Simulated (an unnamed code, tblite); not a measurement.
Cost and result up the ladder for cis-[Co(py)2(ox)2]2- (C₁₄H₁₀CoN₂O₈²⁻) (35 atoms). Charge -2, multiplicity 4. Geometry: PBE-D4/def2-SVP.

```xyz
35

Co   -1.0668   -0.5808   -0.1525
N     0.6994   -0.2866   -1.3003
C     1.7749   -1.0735   -1.0645
C     2.9336   -1.0168   -1.8474
C     2.9923   -0.1139   -2.9267
C     1.8653    0.6945   -3.1708
C     0.7436    0.5790   -2.3404
H     1.6558   -1.7685   -0.2148
H     3.7802   -1.6817   -1.6127
H     3.8893   -0.0472   -3.5647
H     1.8509    1.4140   -4.0062
H    -0.1804    1.1747   -2.4609
N    -0.1578    0.5833    1.3790
C    -0.2000    1.9330    1.2910
C     0.2797    2.7675    2.3070
C     0.8252    2.1920    3.4710
C     0.8569    0.7868    3.5582
C     0.3577    0.0209    2.4975
H    -0.6538    2.3169    0.3604
H     0.2195    3.8610    2.1854
H     1.2088    2.8216    4.2911
H     1.2653    0.2809    4.4488
H     0.3446   -1.0849    2.4834
O    -1.5362   -2.0948   -1.4249
C    -1.2918   -3.3082   -1.0366
O    -1.5516   -4.3456   -1.6601
C    -0.5746   -3.3946    0.3745
O    -0.3231   -4.4862    0.8966
O    -0.2728   -2.2258    0.8740
O    -1.7937    1.1013   -1.1685
C    -3.0249    1.4353   -0.8880
O    -3.6837    2.3062   -1.4663
C    -3.6322    0.6252    0.3327
O    -4.7607    0.9050    0.7575
O    -2.8391   -0.2896    0.7982
```

The unnamed code on 2 threads of AMD EPYC 7R13 on a shared host and a share (18 GiB) of an NVIDIA H100 80GB HBM3. Times are rough, summed over both states, and most runs start from the orbitals of an earlier one. PBE0-D4/def2-TZVP serves as the yardstick here, not as an exact answer. The other state is a quintet.

The xTB rows come from tblite. Single mean-field runs in def2-TZVP are fitted with def2-universal-jkfit. A multiply charged anion in the gas phase is held together partly by the finite basis. HOMO above LUMO, or a gap near zero within one spin, warns that the state may not be the lowest or that an electron is smeared out. The order of the spin states hangs on the level: the doublet lies 1.17 eV below the quartet at LDA (SPW92)/def2-TZVP, but 0.82 eV above it at PBE0-D4/def2-TZVP.

Run but left out: HF/def2-TZVP (quartet: ⟨S²⟩ 4.86, where a pure state has 3.75).

Raw xTB energies of ions are shifted by several eV, and xTB has no spin-polarisation term.

```csv
level,functions,wall time
GFN2-xTB,115,-
GFN1-xTB,125,-
LDA (SPW92)/def2-TZVP,849,31 s
PBE-D4/def2-TZVP (with forces),849,38 s
PBE0-D4/def2-TZVP,849,55 s
r2SCAN-D4/def2-TZVP (with forces),849,59 s
B97M-V/def2-TZVP,849,82 s
```

Q: Estimate what each level gives for the vertical IE (eV).

A: 
```csv
level,vertical IE (eV),difference from PBE0-D4/def2-TZVP (eV),remarks
GFN2-xTB,4.75,4.52,–
GFN1-xTB,5.92,5.69,–
LDA (SPW92)/def2-TZVP,-0.27,-0.50,"HOMO above zero (-2 quartet), gap within one spin near zero (-1 quintet), gap within one spin near zero (-2 quartet), spin-contaminated (⟨S²⟩ 3.95) (-2 quartet)"
PBE-D4/def2-TZVP (with forces),-0.47,-0.70,"HOMO above zero (-2 quartet), spin-contaminated (⟨S²⟩ 3.92) (-2 quartet)"
PBE0-D4/def2-TZVP,0.23,0.00,HOMO above zero (-2 quartet)
r2SCAN-D4/def2-TZVP (with forces),-0.32,-0.55,"HOMO above zero (-2 quartet), spin-contaminated (⟨S²⟩ 3.88) (-2 quartet)"
B97M-V/def2-TZVP,-0.16,-0.39,HOMO above zero (-2 quartet)
```
